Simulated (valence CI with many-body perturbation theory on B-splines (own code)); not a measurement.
**Ra LXXVI in brief**

Computed by relativistic CI+MBPT: three valence electrons over a frozen Dirac-Fock core [Ne], radial functions for each j: 9 s, 9 p, 8 d, 6 f, 3 g, 1 h, with the one-electron correlation potential Σ1 (screened to all orders), the two-electron term Σ2, the three-electron term Σ3, Breit, model QED; selected single and double excitations, second order for the rest, scaled by the run's own slope (own B-spline code, finite nucleus).

No measured spectrum was set against this ion. As an estimate, large intervals hold to a few tenths of a per cent, small ones and those within an open d or f shell to about a per cent.

Levels are named by their leading jj configuration (3d3/2^4 stands for four electrons in 3d with j = 3/2), which in mixed levels can hold well under half, so a name can repeat and another be missing.

Rates and lifetimes use the calculated energies. Strong lines usually hold to 10 to 20 %, long lifetimes can be off by a factor of two.

Problem. What is the ground level?

Solution. (3s^2 3p1/2) J=1/2, composition 100 % 3s2 3p 2P°, g = 0.637.

Problem. What is the ionisation energy?

Solution. 10365 eV; NIST lists 10360 ± 100 eV (theoretical).

Problem. What are the static dipole polarisabilities of the lowest levels?

Solution. (3s^2 3p1/2) J=1/2 0.00109 bohr³, of which the core gives 1.98e-05.

Problem. Where does the other parity begin?

Solution. At (3s 3p1/2^2) J=1/2, 224.5 eV.

Problem. How well does LS coupling describe the low levels?

Solution. Among the lowest 20 levels the leading LS term, summed over configurations, holds 59 % on average. For single configurations the figures are 56 % in LS and 93 % in jj coupling. Terms mix most in the J = 3/2 level at 1306.2 eV, where the leading one holds 33 %.

Run time: the calculation behind this took 14 s of wall time on one thread of Arm Neoverse V2. The host was shared with other jobs, which can slow a run.
